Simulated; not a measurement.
Relaxation of H2O3Si3 (drawn as O=[Si](O)[Si]1=[SiH]O1). Method: PBE0/def2-TZVP, restricted as run.

Input:
```yaml
crystal:
  periodic: [false, false, false]
  atoms:
    - { symbol: Si, position_ang: [-1.5613, -0.5842, -0.1583] }
    - { symbol: O, position_ang: [-2.3702, -1.9288, -0.0832] }
    - { symbol: O, position_ang: [-2.3817, 0.9051, -0.5125] }
    - { symbol: Si, position_ang: [0.6446, -0.5861, 0.1902] }
    - { symbol: O, position_ang: [2.1654, -1.4485, 0.5604] }
    - { symbol: Si, position_ang: [2.2845, 0.3177, 0.3127] }
    - { symbol: H, position_ang: [-1.8594, 1.7707, -0.5607] }
    - { symbol: H, position_ang: [3.0781, 1.554, 0.2515] }
basis:
  gaussian: { orbitals: def2-TZVP }
hamiltonian:
  xc: pbe0
magnetization:
  spin_polarized: false
relax:
  f_tol: 0.004
  max_steps: 150
  escape_saddle: false
```

Output:

```
[...]
these checks for a lower state are left out or cut short: starts, cluster_reference, orbital_swaps, neighbouring_geometries, increment
integrals: 0.16 GiB planned
1345 factors; their error is unknown
mean field: 1.40 GiB planned
mean field -29796.11920141 eV, -1094.9871841168 hartree, gradient 1.5e-5 eV, S^2 0.000000; 0 other end points of the search recorded, 0 dependent functions left out
the calculation of the forces begins
reference -29796.11923261 eV, -1094.9871852635 hartree; 34, 34 occupied and 182, 182 virtual orbitals, 1345 factors
relax step  28: F+E_penalty+E_count = -29796.11920141 eV  Δ(F+E_penalty+E_count) = +1.297e-1 eV  max|allowed force component| = 2.103e0 eV/Å  Δτ_max = 0.1768 Å  (40 SCF iters, rejected (line search))
these checks for a lower state are left out or cut short: starts, cluster_reference, orbital_swaps, neighbouring_geometries, increment
integrals: 0.16 GiB planned
1345 factors; their error is unknown
mean field: 1.41 GiB planned
mean field -29796.33358070 eV, -1094.9950624104 hartree, gradient 2.0e-5 eV, S^2 0.000000; 0 other end points of the search recorded, 0 dependent functions left out
the calculation of the forces begins
reference -29796.33361158 eV, -1094.9950635453 hartree; 34, 34 occupied and 182, 182 virtual orbitals, 1345 factors
relax step  29: F+E_penalty+E_count = -29796.33358070 eV  Δ(F+E_penalty+E_count) = -8.465e-2 eV  max|allowed force component| = 2.241e-1 eV/Å  Δτ_max = 0.0881 Å  (34 SCF iters, accepted)
these checks for a lower state are left out or cut short: starts, cluster_reference, orbital_swaps, neighbouring_geometries, increment
integrals: 0.16 GiB planned
1345 factors; their error is unknown
mean field: 1.40 GiB planned
mean field -29796.36154973 eV, -1094.9960902533 hartree, gradient 2.6e-5 eV, S^2 0.000000; 0 other end points of the search recorded, 0 dependent functions left out
the calculation of the forces begins
reference -29796.36158069 eV, -1094.9960913913 hartree; 34, 34 occupied and 182, 182 virtual orbitals, 1345 factors
relax step  30: F+E_penalty+E_count = -29796.36154973 eV  Δ(F+E_penalty+E_count) = -2.797e-2 eV  max|allowed force component| = 3.372e-1 eV/Å  Δτ_max = 0.0976 Å  (32 SCF iters, accepted)
these checks for a lower state are left out or cut short: starts, cluster_reference, orbital_swaps, neighbouring_geometries, increment
integrals: 0.16 GiB planned
1345 factors; their error is unknown
mean field: 1.41 GiB planned
mean field -29796.36728341 eV, -1094.9963009621 hartree, gradient 2.3e-5 eV, S^2 0.000000; 0 other end points of the search recorded, 0 dependent functions left out
the calculation of the forces begins
reference -29796.36731438 eV, -1094.9963021001 hartree; 34, 34 occupied and 182, 182 virtual orbitals, 1345 factors
relax step  31: F+E_penalty+E_count = -29796.36728341 eV  Δ(F+E_penalty+E_count) = -5.734e-3 eV  max|allowed force component| = 4.742e-1 eV/Å  Δτ_max = 0.0877 Å  (34 SCF iters, accepted)
these checks for a lower state are left out or cut short: starts, cluster_reference, orbital_swaps, neighbouring_geometries, increment
integrals: 0.16 GiB planned
1345 factors; their error is unknown
mean field: 1.40 GiB planned
mean field evaluation 256: about -29796.2631 eV, gradient 9.2e-3 eV
mean field -29796.37294006 eV, -1094.9965088402 hartree, gradient 1.5e-5 eV, S^2 0.000000; 0 other end points of the search recorded, 0 dependent functions left out
the calculation of the forces begins
reference -29796.37297104 eV, -1094.9965099788 hartree; 34, 34 occupied and 182, 182 virtual orbitals, 1345 factors
relax step  32: F+E_penalty+E_count = -29796.37294006 eV  Δ(F+E_penalty+E_count) = -5.657e-3 eV  max|allowed force component| = 2.675e-1 eV/Å  Δτ_max = 0.0200 Å  (34 SCF iters, accepted)
these checks for a lower state are left out or cut short: starts, cluster_reference, orbital_swaps, neighbouring_geometries, increment
integrals: 0.16 GiB planned
1345 factors; their error is unknown
mean field: 1.40 GiB planned
mean field -29796.37568359 eV, -1094.9966096631 hartree, gradient 1.4e-5 eV, S^2 0.000000; 0 other end points of the search recorded, 0 dependent functions left out
the calculation of the forces begins
reference -29796.37571455 eV, -1094.9966108009 hartree; 34, 34 occupied and 182, 182 virtual orbitals, 1345 factors
relax step  33: F+E_penalty+E_count = -29796.37568359 eV  Δ(F+E_penalty+E_count) = -2.744e-3 eV  max|allowed force component| = 4.736e-2 eV/Å  Δτ_max = 0.0151 Å  (35 SCF iters, accepted)
these checks for a lower state are left out or cut short: starts, cluster_reference, orbital_swaps, neighbouring_geometries, increment
integrals: 0.16 GiB planned
1345 factors; their error is unknown
mean field: 1.40 GiB planned
mean field -29796.37597844 eV, -1094.9966204986 hartree, gradient 1.4e-5 eV, S^2 0.000000; 0 other end points of the search recorded, 0 dependent functions left out
the calculation of the forces begins
reference -29796.37600941 eV, -1094.9966216366 hartree; 34, 34 occupied and 182, 182 virtual orbitals, 1345 factors
relax step  34: F+E_penalty+E_count = -29796.37597844 eV  Δ(F+E_penalty+E_count) = -2.948e-4 eV  max|allowed force component| = 2.360e-2 eV/Å  Δτ_max = 0.0067 Å  (35 SCF iters, accepted)
these checks for a lower state are left out or cut short: starts, cluster_reference, orbital_swaps, neighbouring_geometries, increment
integrals: 0.16 GiB planned
1345 factors; their error is unknown
mean field: 1.40 GiB planned
mean field -29796.37609686 eV, -1094.9966248505 hartree, gradient 1.4e-5 eV, S^2 0.000000; 0 other end points of the search recorded, 0 dependent functions left out
the calculation of the forces begins
reference -29796.37612784 eV, -1094.9966259889 hartree; 34, 34 occupied and 182, 182 virtual orbitals, 1345 factors
relax step  35: F+E_penalty+E_count = -29796.37609686 eV  Δ(F+E_penalty+E_count) = -1.184e-4 eV  max|allowed force component| = 7.461e-3 eV/Å  Δτ_max = 0.0057 Å  (36 SCF iters, accepted)
these checks for a lower state are left out or cut short: starts, cluster_reference, orbital_swaps, neighbouring_geometries, increment
integrals: 0.16 GiB planned
1345 factors; their error is unknown
mean field: 1.40 GiB planned
mean field evaluation 288: about -29796.3761 eV, gradient 1.9e-5 eV
mean field -29796.37610665 eV, -1094.9966252104 hartree, gradient 1.9e-5 eV, S^2 0.000000; 0 other end points of the search recorded, 0 dependent functions left out
the calculation of the forces begins
reference -29796.37613763 eV, -1094.9966263488 hartree; 34, 34 occupied and 182, 182 virtual orbitals, 1345 factors
relax step  36: F+E_penalty+E_count = -29796.37610665 eV  Δ(F+E_penalty+E_count) = -9.793e-6 eV  max|allowed force component| = 6.483e-3 eV/Å  Δτ_max = 0.0018 Å  (27 SCF iters, accepted)
these checks for a lower state are left out or cut short: starts, cluster_reference, orbital_swaps, neighbouring_geometries, increment
integrals: 0.16 GiB planned
1345 factors; their error is unknown
mean field: 1.40 GiB planned
mean field -29796.37610857 eV, -1094.9966252810 hartree, gradient 1.5e-5 eV, S^2 0.000000; 0 other end points of the search recorded, 0 dependent functions left out
the calculation of the forces begins
reference -29796.37613955 eV, -1094.9966264193 hartree; 34, 34 occupied and 182, 182 virtual orbitals, 1345 factors
relax step  37: F+E_penalty+E_count = -29796.37610857 eV  Δ(F+E_penalty+E_count) = -1.920e-6 eV  max|allowed force component| = 3.903e-3 eV/Å  Δτ_max = 0.0009 Å  (25 SCF iters, accepted)
integrals: 0.16 GiB planned
1345 factors; their error is unknown
mean field: 1.40 GiB planned
mean field -29796.37610857 eV, -1094.9966252810 hartree, gradient 1.5e-5 eV, S^2 0.000000; 1 other end points of the search recorded, 0 dependent functions left out
the calculation of the forces begins
reference -29796.37613955 eV, -1094.9966264193 hartree; 34, 34 occupied and 182, 182 virtual orbitals, 1345 factors
Total energy: -29796.37613955 eV, -1094.9966264193 hartree
Atom 0 at    -1.029459    -0.040774     0.088126 Å, force    -0.000428    -0.000072    -0.000913 eV/Å
Atom 1 at    -0.014599    -0.981828    -0.860456 Å, force     0.001188    -0.000079     0.003249 eV/Å
Atom 2 at    -2.036068     0.737307    -0.937577 Å, force    -0.000299     0.000622     0.000390 eV/Å
Atom 3 at     0.528696     0.470437     1.930367 Å, force    -0.000327     0.000541     0.000319 eV/Å
Atom 4 at     1.504114    -0.899555     1.414334 Å, force    -0.001538    -0.000248    -0.003903 eV/Å
Atom 5 at     1.315945    -0.298218    -0.109081 Å, force     0.001123    -0.000121     0.000367 eV/Å
Atom 6 at    -2.762520     1.224136    -0.540178 Å, force     0.000790    -0.000693    -0.000049 eV/Å
Atom 7 at     2.493891    -0.211605    -0.985435 Å, force    -0.000510     0.000050     0.000541 eV/Å
Dipole moment:    -0.305091     0.335852    -0.106653 e Å
```

Vibrations at the relaxed geometry, end of the output:

```
Total energy: -29796.37613510 eV, -1094.9966262559 hartree
Atom 0 at    -1.029459    -0.040774     0.088126 Å, force    -0.000547    -0.000011    -0.000864 eV/Å
Atom 1 at    -0.014599    -0.981828    -0.860456 Å, force     0.001308    -0.000052     0.003228 eV/Å
Atom 2 at    -2.036068     0.737307    -0.937577 Å, force    -0.000252     0.000584     0.000419 eV/Å
Atom 3 at     0.528696     0.470437     1.930367 Å, force    -0.000269     0.000467     0.000303 eV/Å
Atom 4 at     1.504114    -0.899555     1.414334 Å, force    -0.001599    -0.000139    -0.003875 eV/Å
Atom 5 at     1.315945    -0.298218    -0.109081 Å, force     0.001076    -0.000248     0.000326 eV/Å
Atom 6 at    -2.762520     1.224136    -0.540178 Å, force     0.000795    -0.000683    -0.000064 eV/Å
Atom 7 at     2.493892    -0.211605    -0.985435 Å, force    -0.000511     0.000082     0.000527 eV/Å
Dipole moment:    -0.305086     0.335853    -0.106651 e Å
Vibrations: 110.24 159.94 228.90 297.59 345.77 380.47 388.42 437.02 554.78 598.92 750.96 779.86 796.61 850.59 911.29 949.15 2299.07 3897.98 cm⁻¹, zero-point energy 0.913613 eV
```

Outcome: it rearranges (formed Si1–Si6, O2–Si6); minimum. The run left the plane of its flat start without a push: numerical noise or an electronic solution of lower symmetry broke it. Bonds are judged by distance (1.2 times the sum of covalent radii, 1.32 for bridging hydrogen, 1.5 where pieces are held stiffly; atoms across a flat four-ring of two O, N, S or halogen bridges, and doubly bridged s-block atoms, are not joined). Atom labels in these lines count from 1, the log counts from 0.
